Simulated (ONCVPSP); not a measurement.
uranium: ONCV pseudisation with PBE, scalar-relativistic reference atom.

uranium, optimised norm-conserving Vanderbilt (ONCV), made with ONCVPSP 4.0.1 (PBE, scalar-relativistic). Core [Xe] 4f14, reference 5d10 5f3 6s2 6p6 6d1 7s1.5 (charge +0.5). Waves: 6s+7s: rc 2.35 bohr, ncon 4, nbas 9, qcut 6.7 1/bohr, 2 projectors; 6p: rc 2.85 bohr, ncon 4, nbas 7, qcut 5.8 1/bohr, 1 projector; 5d+6d: rc 1.55 bohr, ncon 4, nbas 8, qcut 10.3 1/bohr, 3 projectors, debl 3.2 Ha; 5f: rc 1.20 bohr, ncon 5, nbas 9, qcut 9.1 1/bohr, local. Local part: the f channel. Core correction: polynomial model core, fcfact 0.2.

All-electron outer shells of the reference configuration (PBE, scalar-relativistic, ld1.x):

```json
{"shell": "5p", "level (eV)": "-210.11", "outermost node (bohr)": "0.41", "outermost maximum (bohr)": "0.71"}
{"shell": "5d", "level (eV)": "-101.87", "outermost node (bohr)": "0.43", "outermost maximum (bohr)": "0.80"}
{"shell": "6s", "level (eV)": "-50.76", "outermost node (bohr)": "0.78", "outermost maximum (bohr)": "1.35"}
{"shell": "6p", "level (eV)": "-26.14", "outermost node (bohr)": "0.89", "outermost maximum (bohr)": "1.61"}
{"shell": "7s", "level (eV)": "-6.68", "outermost node (bohr)": "1.75", "outermost maximum (bohr)": "3.42"}
{"shell": "5f", "level (eV)": "-6.23", "outermost node (bohr)": "0.44", "outermost maximum (bohr)": "1.05"}
{"shell": "6d", "level (eV)": "-4.99", "outermost node (bohr)": "1.07", "outermost maximum (bohr)": "2.38"}
```

(1) Estimate the cutoffs (Ha) at which the residual kinetic energy of the hardest occupied pseudo-wave falls to 1 and 0.1 mHa per electron.

(2) Does the potential have ghost states?

(3) Which valence shell sets the plane-wave cutoff?

Results:

(1) 182 Ha and 226 Ha.

(2) Ghosts flagged at negative energy: s at -63.2 eV, p at -74.9 eV; no localised positive-energy state flagged. A true bound ghost makes a file unfit for plane-wave use.

(3) 5f: 182 Ha for 1 mHa per electron, against 40 Ha for 5d.

Its largest configuration-test error is -8.1 meV (5d10 5f3 6s2 6p6 6d1 7s0). 1 of 4 tests not solved or not reliable.

Timing: the ONCVPSP run behind this took 7 s on one thread (processor not recorded).
